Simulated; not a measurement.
Harmonic frequencies (cm⁻¹) at PBE0-D4/def2-TZVP from the program: 21, 66, 91, 160, 412, 497, 565, 568, 583, 595, 687, 828, 858, 869, 876, 960, 2149, 2168, 2185, 2230, 2245.

Each molecule was computed in one conformer, which needn't be the lowest.

Problem. Which molecule is it?
A. `Cl[SiH2][S][GeH3]`
B. `O[Si](F)(F)S[Si](O)(F)F`
C. `[SiH3]C[SiH](Cl)Cl`
D. `C[SiH2]/C=C/[SiH3]`

Solution. A.

Wall-clock times of runs on species here: PBE0-D4/def2-TZVP vibrational analysis (4 runs), 1.8 to 4 min each. They ran on 3 to 4 threads of Arm Neoverse V1 or Intel Xeon Platinum 8581C (where recorded), plus one NVIDIA H100 GPU for one of the runs. Some shared hosts and GPUs; development build.
